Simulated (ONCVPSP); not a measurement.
## Pu (Z = 94): ONCV pseudisation with LDA (Perdew-Zunger), scalar-relativistic reference atom.

```
Element                 : plutonium
Generator               : ONCVPSP 4.0.1
Type                    : optimised norm-conserving Vanderbilt (ONCV)
Functional              : LDA (Perdew-Zunger)
Relativity              : scalar-relativistic
Frozen core             : [Xe] 4f14 5d10
Valence charge          : 16
Reference configuration : 5f6 6s2 6p6 7s1.5 7p0.5
Partial waves           : 6s+7s: rc 2.60 bohr, ncon 3, nbas 8, qcut 4.8 1/bohr, 2 projectors; 6p+7p: rc 2.35 bohr, ncon 4, nbas 7, qcut 4.8 1/bohr, 2 projectors; d scattering state at 0.35 Ha: rc 2.20 bohr, ncon 3, nbas 6, qcut 3.7 1/bohr, 2 projectors, debl 0.7 Ha; 5f: rc 1.35 bohr, ncon 3, nbas 8, qcut 11.7 1/bohr, 2 projectors, debl 1.2 Ha
Local potential         : polynomial inside 0.95 bohr (lpopt 3, dvloc0 6 Ha)
Core correction         : Teter function, fcfact 2.25, rcfact 1.1
```

In the d channel the program set the typed energies aside and used 0.050, 0.750 Ha.

All-electron outer shells of the reference configuration (LDA (Perdew-Zunger), scalar-relativistic, ld1.x):

```json
{"shell": "5d", "level (eV)": "-106.78", "outermost node (bohr)": "0.41", "outermost maximum (bohr)": "0.76"}
{"shell": "6s", "level (eV)": "-50.06", "outermost node (bohr)": "0.75", "outermost maximum (bohr)": "1.29"}
{"shell": "6p", "level (eV)": "-23.34", "outermost node (bohr)": "0.85", "outermost maximum (bohr)": "1.56"}
{"shell": "7s", "level (eV)": "-4.56", "outermost node (bohr)": "1.69", "outermost maximum (bohr)": "3.38"}
{"shell": "5f", "level (eV)": "-2.91", "outermost node (bohr)": "0.42", "outermost maximum (bohr)": "0.99"}
{"shell": "7p", "level (eV)": "-1.43", "outermost node (bohr)": "2.18", "outermost maximum (bohr)": "5.05"}
```

(1) Estimate the cutoffs (Ha) at which the residual kinetic energy of the hardest occupied pseudo-wave falls to 1 and 0.1 mHa per electron.

(2) Does the potential have ghost states?

(3) Which valence shell sets the plane-wave cutoff?

(4) Tests: 5f6 6s2 6p6 7s2 7p0; 5f6 6s2 6p6 7s1 7p0; 5f6 6s2 6p6 7s0 7p0; 5f6 6s2 6p6 7s0 7p2. Which has the largest error in its energy relative to the reference configuration, and how large is it?

Results:

(1) 52 Ha and 59 Ha.

(2) Ghosts flagged at negative energy: s at -130.4 eV, p at -10.5 eV; GHOST(+) flagged for d at 67.0 eV. A true bound ghost makes a file unfit for plane-wave use.

(3) 5f: 52 Ha for 1 mHa per electron, against 8 Ha for 6p.

(4) 5f6 6s2 6p6 7s0 7p0, with -11 meV (all-electron minus pseudo) on +17.03 eV.

The ONCVPSP run behind this took 4.4 s (wall time) on one thread (processor not recorded).
